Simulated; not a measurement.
C2H2N2Si, SMILES `N#C[SiH2]C#N`. The species carries charge 0 and has multiplicity 1.

Cartesian coordinates in Å:
```
N 0.114 -2.449 1.107
C 0.193 -1.354 0.761
Si 0.347 0.402 0.238
C -0.801 0.649 -1.178
N -1.512 0.829 -2.065
H -0.069 1.274 1.352
H 1.728 0.650 -0.214
```

Question: What are the harmonic wavenumbers in cm⁻¹ at PBE0-D4/def2-TZVP (finite differences of forces, unscaled)? (Best estimate.)

Answer: Computed: 100, 240, 260, 264, 408, 598, 616, 644, 729, 844, 927, 2290, 2302, 2342, 2344.

Question: Is this a minimum?

Answer: Yes, all 15 modes are real.

Question: Give the ideal-gas thermochemistry at 298.15 K and 1 bar (rigid rotor, harmonic oscillator; point group C2v, symmetry number 2).

Answer: Zero-point energy 89.2 kJ/mol; H(298) − E = 107.3 kJ/mol; entropy 316.0 J/(mol·K), of which translation 163.8, rotation 104.9, vibration 47.3; G(298) − E = 13.1 kJ/mol.

Question: And at 400, 500, 600, 800 and 1000 K?

Answer: 
```
T (K)  H − E (kJ/mol)  S (J/mol/K)  G − E (kJ/mol)
  400           117.1        344.1           -20.5
  500           127.7        367.7           -56.2
  600           139.0        388.3           -94.0
  800           163.3        423.2          -175.3
 1000           189.4        452.3          -262.9
```

Wall-clock times of runs on this molecule (7 atoms): PBE0-D4/def2-TZVP relaxation, 13 s; PBE0-D4/def2-TZVP vibrational analysis, 56 s. They ran on 4 threads of Arm Neoverse V1. The hosts were shared, and the program was a development build.
